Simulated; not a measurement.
Reaction (hydrogenolysis of a Ge–N bond): `[CH3][Ge]([NH2])([F])[Cl]` + H₂ → `[CH3][GeH]([F])[Cl]` + NH₃

Isolated molecules relaxed with PBE0-D4/def2-TZVP; ΔE leaves out vibrations. CCSD(T)/CBS is the MP2 limit (def2-TZVPP, def2-QZVPP) plus CCSD(T) − MP2 in def2-TZVPP, frozen cores. This one scheme is used for every species. Functionals use def2-TZVPP. For Ge outer-core shells are correlated without core-valence functions, which leaves a few kJ/mol of doubt a bond. Scalar relativity is left out up to krypton. Each species was taken in one conformer, which may not be the lowest.

```csv
level,ΔE (kJ/mol)
CAM-B3LYP-D4,1.9
PBE,-2.8
```

Problem. What does CCSD(T)/CBS give? (An estimate is asked.)

Solution. Computed: +5.2 kJ/mol. The listed levels differ from it by -3.3, -8.0 kJ/mol.

Largest T1 diagnostic among the species: 0.011.

In def2-TZVPP, CCSD(T) changes the Hartree–Fock value by +15.9 kJ/mol (the triples alone add +4.0 kJ/mol) and MP2 changes it by +21.9 kJ/mol. Leaving LDA and LC-ωPBE aside and taking each functional with its dispersion term where it has one, the values, not all of them listed here, spread over 11.7 kJ/mol, from B97M-V to revPBE-D4. LDA lies +5.5 kJ/mol from PBE without D4. The D4 term adds +9.2 kJ/mol with B3LYP and +5.1 kJ/mol with PBE0; it sums over pairs of atoms, weighted by their polarisabilities, and B3LYP, whose exchange is more repulsive, gets the larger term.

B3LYP here is the variant with VWN-RPA as its local correlation; programs differ in this.

CCSD(T)/CBS has its own doubt, a few kJ/mol and more with outer-core shells, so smaller differences from it don't rank the levels.

Wall-clock times of runs on species here (2 to 10 atoms): LC-wPBE/def2-TZVPP single point, 0.75 s on 2 threads; PBE-D4/def2-TZVPP single point (4 runs), 0.1 to 4.9 s each on 2 to 4 threads; CCSD(T)/def2-QZVPP single point (2 runs), 0.15 to 10 s each on 2 threads; PBE0-D4/def2-TZVP vibrational analysis (4 runs), 0.15 s to 5 min each on 2 to 4 threads. The processor was AMD EPYC 7R13 (where recorded). Some hosts were shared with other jobs. The program was a development build.
